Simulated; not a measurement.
Basis-set extrapolation for CH7ClO3Si2 (`O[SiH](O)C[SiH](O)Cl`) (PBE0-D4/def2-TZVP geometry, frozen core). Multiplicity 1, RHF reference.

|  | def2-TZVPP | def2-QZVPP |
| --- | --- | --- |
| HF | -1304.301209 | -1304.345440 |
| MP2 correlation | -1.323674 | -1.433706 |
| CCSD(T) correlation | -1.425016 | not run |

Energies in hartree. Use E(X) = E(∞) + A·exp(−7.88·√X) for Hartree–Fock and E(X) = E(∞) + B·X^(−2.97) for correlation, with X = 3 and 4, and add CCSD(T) minus MP2 of the smaller set to the MP2 limit.

**Question.** What is the CCSD(T) energy at the basis-set limit?

**Answer.** HF limit: -1304.345440 + (-0.044231) × 0.13774 = -1304.35153. MP2 limit: -1.433706 + (-0.110032) × 0.74074 = -1.51521. Higher-order term: -1.425016 − (-1.323674) = -0.10134. Total: -1305.96808 hartree, 635.0 kJ/mol below CCSD(T)/def2-TZVPP.

Wall-clock times of runs on this molecule (14 atoms): PBE0-D4/def2-TZVPP single point, 7.5 s; PBE0-D4/def2-TZVP relaxation, 98 s. They ran on one NVIDIA H100 GPU, with 2 threads of AMD EPYC 7R13. The hosts and some GPUs were shared with other jobs. The program was a development build.
